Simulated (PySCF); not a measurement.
C2, SMILES [C]=[C] (connectivity only; charge and spin as stated), neutral, multiplicity 1.

Geometry: PBE0-D3(BJ)/def2-TZVPD.

The numbers are results of PySCF with ωB97X/def2-TZVPD, not measurements.

Gas-phase values at a fixed geometry, from a spin-restricted closed-shell determinant. The singlet ground state of C2 is strongly multireference, so a single determinant describes it poorly.

Computed frontier levels, gap, dipole moment and polarisability:
* **highest occupied level**: -11.82 eV
* **lowest empty level**: -4.73 eV
* **orbital gap**: 7.09 eV
* **dipole moment**: 0.000 e·Å
* **quadrupole, principal values (traceless, Buckingham form, about the centre of nuclear charge)**: -1.72, -1.72, 3.44 D·Å
* **mean static polarisability**: 48.9 bohr³ (7.25 Å³)
* **polarisability, principal values**: 35.9, 55.4, 55.4 bohr³
